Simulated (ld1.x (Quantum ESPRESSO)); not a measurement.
# Scattering properties, TM potential for strontium

- Element: Sr (Z = 38)
- Generator: ld1.x (Quantum ESPRESSO) 7.5
- Type: norm-conserving Troullier–Martins (Kleinman–Bylander form)
- Functional: LDA (PZ)
- Relativity: scalar-relativistic
- Frozen core: [Kr]
- Valence charge: 2
- Reference configuration: 4d0 5s2 5p0
- Partial waves: 5s (bound): rc 3.25 bohr; 4d (bound, empty): rc 3.55 bohr; 5p (bound, empty): rc 3.30 bohr
- Local potential: the p channel
- Core correction: none

The phase is arctan(r·u′/u) with u = r·R(r), unwrapped; energies in Ry, scanned from -2 to 5 Ry. A pole is an energy at which the radial function vanishes at the test radius. The pseudo phase is shifted by a multiple of π to meet the all-electron one at the reference energy, and phase errors are pseudo minus all-electron; the curves can meet again beyond the range given. Levels narrower than the energy grid can be missing from the lists of poles.

Task: For each channel, where are the poles, and over which energies does the pseudopotential scatter like the atom?

Result:

```
channel  radius (bohr)  reference energy (Ry)  poles, all-electron  poles, pseudo  unbroken range about the reference energy with phases within 0.05 rad  phase error 1 Ry above the reference energy (rad)
      s           3.83                  -0.27           0.73, 4.85     0.77, 4.52                                                              below 1.8                                             +0.010
      p           3.83                  -0.10          -1.66, 1.41     0.72, 2.73                                                            -1.5 to 0.1                                             -0.333
      d           3.83                  -0.10           0.20, 2.81     0.22, 4.23                                                              below 0.5                                             +0.186
```

Note: ghost state, extra bound levels that the all-electron valence spectrum of the same l lacks: s at -37.2 eV. A true bound ghost makes a file unfit for plane-wave use.

Phases in the p channel:

```
E (Ry)  all-electron   pseudo
 -2.00         1.346   -1.772
 -1.76         1.219   -1.787
 -1.52        -1.751   -1.805
 -1.28        -1.802   -1.829
 -1.04        -1.843   -1.862
 -0.80        -1.893   -1.909
 -0.56        -1.970   -1.982
 -0.32        -2.110   -2.116
 -0.08        -2.439   -2.439
  0.16        -3.314   -3.392
  0.40        -4.134   -4.291
  0.64        -4.436   -4.630
  0.88        -4.571   -4.882
  1.12        -4.649   -5.557
  1.36        -4.702   -7.223
  1.60        -4.745   -7.577
  1.84        -4.784   -7.695
  2.08        -4.825   -7.758
  2.32        -4.873   -7.801
  2.56        -4.941   -7.834
  2.80        -5.053   -7.862
  3.04        -5.302   -7.887
  3.28        -6.079   -7.913
  3.52        -7.126   -7.942
  3.76        -7.483   -7.977
  4.00        -7.623   -8.027
  4.24        -7.696   -8.109
  4.48        -7.742   -8.291
  4.72        -7.775   -8.963
  4.96        -7.800  -10.303
```

Cost: the run behind this needed 1.7 s on one thread (processor not recorded).
